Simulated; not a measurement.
Cu(NCMe)(OtBu) (C₆H₁₂CuNO). Charge 0, multiplicity 3. Geometry PBE-D4/def2-SVP, that of the neutral singlet.

```csv
atom,x (Å),y (Å),z (Å)
Cu1,-0.013,1.075,-0.526
N2,0.558,2.707,-0.039
C3,0.936,3.769,0.292
C4,1.403,5.079,0.705
H5,0.570,5.812,0.692
H6,2.200,5.442,0.024
H7,1.815,5.034,1.734
O8,-0.622,-0.498,-1.113
C9,-0.547,-1.706,-0.400
C10,-1.304,-1.589,0.940
C11,-1.208,-2.788,-1.278
C12,0.926,-2.081,-0.131
H13,-1.322,-2.541,1.511
H14,-0.822,-0.813,1.574
H15,-2.350,-1.270,0.751
H16,-2.259,-2.505,-1.488
H17,-1.198,-3.788,-0.796
H18,-0.677,-2.855,-2.248
H19,1.398,-1.303,0.507
H20,1.482,-2.117,-1.090
H21,1.035,-3.062,0.379
```

At PBE0-D4/def2-TZVP a singlet of charge 0 lies 3.86 eV below the triplet at the same geometry.

**Question.** Estimate the α-spin orbital energies around the gap (eV) with PBE-D4/def2-TZVP, r2SCAN-D4/def2-TZVP, PBE0-D4/def2-TZVP.

**Answer.** 
```csv
orbital,PBE-D4/def2-TZVP,r2SCAN-D4/def2-TZVP,PBE0-D4/def2-TZVP
HOMO−5,-7.26,-7.69,-9.65
HOMO−4,-7.23,-7.66,-9.23
HOMO−3,-6.80,-7.20,-9.05
HOMO−2,-6.73,-7.05,-8.29
HOMO−1,-6.26,-6.54,-7.67
HOMO,-0.96,-1.05,-1.93
LUMO,-0.75,-0.45,-0.18
LUMO+1,-0.71,-0.37,0.27
LUMO+2,0.35,0.96,1.11
LUMO+3,0.73,1.32,1.49
LUMO+4,1.11,1.59,1.82
LUMO+5,1.24,1.87,2.19
β HOMO,-5.95,-6.18,-7.37
β LUMO,-5.68,-5.45,-4.55
```

Wall times with 21 atoms in the input: PBE-D4/def2-TZVP single point, 41 s; r2SCAN-D4/def2-TZVP single point, 93 s; PBE0-D4/def2-TZVP single point, 4 min. They ran on 4 threads of Arm Neoverse V1. Launch command: `dft run in.yaml --threads 4 --pin off --events-out ev --progress --plain --max-ram 6963MiB`. Each time covers all that its run computed. The hosts were shared, so the times are rough. The program was a development build.
